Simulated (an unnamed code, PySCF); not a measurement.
System: C3H6O, net charge 0, singlet state. 
Structure (B3LYP-D3(BJ)/def2-TZVP (unnamed code) minimum search):
```
C
H 1 1.0974
H 1 1.0974 2 104.64
C 1 1.5046 2 106.76 3 -112.95
O 4 1.2036 1 124.95 2 -124.25
H 4 1.1116 5 120.34 1 -180.00
C 1 1.5207 2 111.77 3 121.15
H 7 1.0900 1 110.90 2 -178.90
H 7 1.0900 8 107.31 1 121.26
H 7 1.0903 8 108.46 9 116.98
```
Charge 0, spin multiplicity 1.

Wanted: atomisation energy (electronic, to ground-state atoms), in kcal/mol. Valence correlation only, unless marked. UHF or UKS for open shells. Spin-orbit coupling is left out. Non-relativistic. The coupled-cluster limit lacks core correlation, which all-electron functionals hold. Basis-set limits of correlation are two-point, X^-3; Hartree-Fock from the larger set. [CCSD(T)-MP2]/basis is that difference in the basis named.

```csv
level,program,atomisation energy (kcal/mol)
PBE0-D4/def2-TZVPD,unnamed code + dftd4,[?]
M06-2X/def2-TZVPD,PySCF,970.2
RPA@PBE/cc-pVQZ,unnamed code,919.3
SCS-MP2/cc-pVTZ,unnamed code,959.2
"RI-MP2/CBS(aug-cc-pVTZ,aug-cc-pVQZ)+[CCSD(T)-MP2]/aug-cc-pVTZ",unnamed code,[?]
```

Question: What belongs in the gaps?

Answer: 
- PBE0-D4/def2-TZVPD, atomisation energy (kcal/mol): 976.1
- RI-MP2/CBS(aug-cc-pVTZ,aug-cc-pVQZ)+[CCSD(T)-MP2]/aug-cc-pVTZ, atomisation energy (kcal/mol): 971.2
